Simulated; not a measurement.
Two members of one family (Series AlH2X), computed with an electronic-structure code in the gas phase. The two geometries come from different levels. Binding counts from free atoms in the multiplicity of their measured ground term, without zero-point energy. A dash marks a value that wasn't run or was left out as unsound. The structures are stationary points that may keep the symmetry of their start. Remarks come from the PBE and PBE0 runs and from stability tests at other levels; not every state was tested. HOMO above LUMO (over both spins in singlets and doublets, within one spin in higher multiplets; at PBE or PBE0), or a gap under 0.15 eV within one spin, warns that the state may not be the lowest or that an electron is smeared out.

First: AlH2(CH2SiH3) (singlet, charge 0, r2SCAN-D4/def2-TZVP geometry).

Cartesian coordinates in Å:
```
Al -0.833 -0.536 -1.505
H 0.052 -0.669 -2.815
H -2.382 -0.213 -1.613
C -0.007 -0.747 0.245
Si 0.632 0.843 0.989
H -0.733 -1.168 0.952
H 0.841 -1.439 0.176
H 1.646 1.465 0.095
H -0.478 1.823 1.154
H 1.262 0.639 2.321
```

| level | HOMO (eV) | LUMO (eV) | gap (eV) | vertical IE (eV) | binding per atom (eV) |
| --- | --- | --- | --- | --- | --- |
| PBE-D4/def2-SVP | -6.84 | -2.22 | 4.62 | – | 3.14 |
| PBE-D4/def2-TZVP | -6.87 | -2.25 | 4.62 | – | 3.13 |
| r2SCAN-D4/def2-TZVP | -7.15 | -1.91 | 5.23 | 9.90 | 3.17 |
| PBE0-D4/def2-SVP | -8.09 | -1.45 | 6.64 | – | 3.14 |
| PBE0-D4/def2-TZVP | -8.09 | -1.48 | 6.61 | 10.07 | 3.13 |

Remarks: gap within one spin near zero at PBE or PBE0 (+1 doublet), HOMO above LUMO (+1 doublet).

Second: AlH2(OEt) (singlet, charge 0, PBE-D4/def2-SVP geometry).

| atom | x (Å) | y (Å) | z (Å) |
| --- | --- | --- | --- |
| Al1 | -0.4895 | -2.1941 | 0.6289 |
| H2 | 0.6750 | -3.2745 | 0.4666 |
| H3 | -1.8025 | -2.4418 | 1.5033 |
| O4 | -0.3332 | -0.7196 | -0.1802 |
| C5 | -0.1661 | 0.5217 | -0.7872 |
| C6 | 0.5778 | 1.4999 | 0.1173 |
| H7 | 0.3944 | 0.4033 | -1.7450 |
| H8 | -1.1623 | 0.9496 | -1.0555 |
| H9 | 0.7000 | 2.4825 | -0.3824 |
| H10 | 0.0209 | 1.6607 | 1.0642 |
| H11 | 1.5857 | 1.1122 | 0.3699 |

Q: What does the change do? Estimate second minus first.

A: 
```json
{"level": "PBE-D4/def2-SVP", "Δ HOMO (eV)": "0.82", "Δ LUMO (eV)": "0.66", "Δ gap (eV)": "-0.16", "Δ vertical IE (eV)": "–", "Δ binding per atom (eV)": "0.63"}
{"level": "PBE-D4/def2-TZVP", "Δ HOMO (eV)": "0.74", "Δ LUMO (eV)": "0.57", "Δ gap (eV)": "-0.17", "Δ vertical IE (eV)": "–", "Δ binding per atom (eV)": "0.60"}
{"level": "r2SCAN-D4/def2-TZVP", "Δ HOMO (eV)": "0.71", "Δ LUMO (eV)": "0.61", "Δ gap (eV)": "-0.11", "Δ vertical IE (eV)": "-0.58", "Δ binding per atom (eV)": "0.54"}
{"level": "PBE0-D4/def2-SVP", "Δ HOMO (eV)": "0.63", "Δ LUMO (eV)": "0.67", "Δ gap (eV)": "0.04", "Δ vertical IE (eV)": "–", "Δ binding per atom (eV)": "0.58"}
{"level": "PBE0-D4/def2-TZVP", "Δ HOMO (eV)": "0.55", "Δ LUMO (eV)": "0.56", "Δ gap (eV)": "0.02", "Δ vertical IE (eV)": "-0.50", "Δ binding per atom (eV)": "0.55"}
```

Wall time of the runs: PBE-D4/def2-SVP single point (2 runs, 10 to 11 atoms), 0.65 to 0.85 s each on 2 to 4 threads; PBE0-D4/def2-SVP single point (2 runs, 10 to 11 atoms), 0.76 to 1 s each on 2 to 4 threads; PBE-D4/def2-TZVP single point (4 runs, 10 to 11 atoms), 1.5 to 3.4 s each on 2 to 4 threads; PBE0-D4/def2-TZVP single point (6 runs, 10 to 11 atoms), 1.5 to 8 s each on 2 to 4 threads; PBE-D4/def2-SVP relaxation (11 atoms), 6 s on 2 threads; r2SCAN-D4/def2-TZVP single point (5 runs, 10 to 11 atoms), 2.3 to 6.5 s each on 2 to 4 threads; r2SCAN-D4/def2-TZVP relaxation (10 atoms), 7.5 s on 4 threads. They ran on AMD EPYC 7R13 or Arm Neoverse V1. Launch command of the longest: `dft run in.yaml --threads 4 --pin off --events-out ev --progress --plain --max-ram 3916MiB`. This isn't a like-for-like benchmark. The hosts were shared with other jobs. The program was a development build.
